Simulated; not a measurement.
Values are calculated unless marked as measured or tabulated.
All-electron atom: Ir II in [Xe] 4f14 5d7 6s1.

Level of theory: scalar-relativistic Kohn-Sham, XLYP, spin-polarised, spherical densities, finite nucleus; open shells are filled with parallel spins first (spin-orbit coupling, left out, can overturn this in heavy ions); Fermi nuclear charge, rms radius 5.4032 fm (a radial shooting solver on a logarithmic mesh with Libxc functionals).

Energy parts (eV):
total: -485064.66
kinetic: 539060.86
electron-nucleus: -1202768.28
Hartree: 188107.50
exchange-correlation: -9464.74

Orbitals (lengths in bohr, moments of r in powers of bohr; <r^-3> diverges for s and p1/2; r(90%) holds 90 % of the orbital's charge):
orbital,occ.,eigenvalue (eV),r(90%),<r^2>,<r^-3>,<r>
1s up,1,-76120.85,0.0318,0.0004196,-,0.01744
1s down,1,-76120.83,0.0318,0.0004196,-,0.01744
2s up,1,-13323.87,0.114,0.006418,-,0.07362
2s down,1,-13323.67,0.114,0.006418,-,0.07362
2p up,3,-11579.80,0.108,0.005362,23050,0.06623
2p down,3,-11579.64,0.108,0.005362,23050,0.06623
3s up,1,-3122.381,0.279,0.04149,-,0.1905
3s down,1,-3122.306,0.279,0.04148,-,0.1905
3p up,3,-2612.181,0.286,0.04243,5220,0.1913
3p down,3,-2612.097,0.286,0.04243,5220,0.1913
3d up,5,-2049.589,0.269,0.03516,657.7,0.1733
3d down,5,-2049.449,0.269,0.03516,657.7,0.1733
4s up,1,-672.2523,0.607,0.2023,-,0.4234
4s down,1,-672.0530,0.607,0.2023,-,0.4234
4p up,3,-504.8529,0.654,0.2308,1239,0.4505
4p down,3,-504.6639,0.654,0.2307,1238,0.4505
4d up,5,-299.0360,0.715,0.2649,135.3,0.4785
4d down,5,-298.8165,0.715,0.2647,135.3,0.4784
5s up,1,-106.6789,1.40,1.077,-,0.9794
5s down,1,-105.2964,1.40,1.069,-,0.9757
4f up,7,-70.3344,0.871,0.3526,24.96,0.5361
4f down,7,-69.9974,0.867,0.3497,25.04,0.5345
5p up,3,-63.5881,1.65,1.460,197.0,1.136
5p down,3,-61.8577,1.65,1.448,200.0,1.131
5d up,5,-16.0097,2.60,3.292,11.04,1.668
6s up,1,-14.1542,3.91,8.094,-,2.677
5d down,2,-13.9947,2.66,3.422,11.00,1.692
6s down,0,-12.7604,4.10,8.760,-,2.779
6p up,0,-7.6117,5.33,14.64,15.38,3.587
6p down,0,-6.8558,5.60,16.24,12.61,3.780

The highest occupied level is 5d down at -13.995 eV. Spin moment in Bohr magnetons: 4.

Run on one thread of a shared host, so times are rough (Arm Neoverse N1): 0.44 s of CPU time, 0.44 s wall, 16 iterations on 2398 mesh points.
